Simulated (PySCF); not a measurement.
Al(H)2(OH)(OH2) (AlH5O2), SMILES O.[AlH2][OH] (of its parts, which are bonded in the computed structure), neutral, multiplicity 1.

Geometry optimised at r2SCAN-D4/def2-TZVP.

All values below come from r2SCAN-D4/def2-TZVP (PySCF 2.14.0).

Frequencies are harmonic and unscaled.

Computed normal modes with their intensities:
```csv
mode,ν (cm⁻¹),IR (km/mol),moving atoms (share of kinetic energy)
1,165,86.4,"O 52 %, H 41 %"
2,227,31.8,"H 76 %, O 17 %"
3,286,45.6,H 92 %
4,394,70.3,"O 52 %, Al 30 %, H 18 %"
5,406,20.7,H 86 %
6,474,82.1,H 92 %
7,634,398.1,"H 79 %, O 11 %, Al 10 %"
8,654,131.8,"H 87 %, O 9 %"
9,681,86.9,"H 74 %, O 20 %"
10,729,61.0,"O 48 %, H 40 %, Al 12 %"
11,774,205.9,H 88 %
12,834,259.6,"H 67 %, Al 24 %, O 10 %"
13,1599,101.7,H 93 %
14,1874,302.1,H 96 %
15,1900,189.3,H 97 %
16,3613,107.3,H 95 %
17,3811,120.0,H 94 %
18,3917,55.9,H 94 %
```
